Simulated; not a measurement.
```xyz
13

C    -1.118   -0.193   -1.744
C    -0.599   -0.118   -0.530
Si   -0.585    0.995    0.978
C     1.132    0.190    1.022
C     0.586   -0.866    0.047
Cl    1.760   -1.519   -1.137
H    -0.719   -0.882   -2.484
H    -1.942    0.442   -2.050
H    -1.502    0.587    2.075
H    -0.679    2.464    0.781
H     1.586   -0.200    1.931
H     1.845    0.840    0.510
H     0.233   -1.740    0.601
```

Charge 0, multiplicity 1.

Task: List the PBE/def2-TZVPP orbital energies in eV. (An estimate is asked.)

Result: The calculation gave: Occupied: -2738.69, -1779.75, -270.91, -269.25, -269.14, -269.09, -249.24, -190.01, -189.73, -189.73, -137.51, -94.25, -94.23, -94.22, -21.72, -19.48, -18.26, -15.43, -14.05, -12.40, -11.66, -11.12, -11.03, -9.63, -9.17, -8.56, -7.89, -7.66, -6.95, -6.74, -6.65. Lowest empty: -1.86, -0.77, -0.26, 0.63, 1.08, 1.18, 1.53, 1.74.
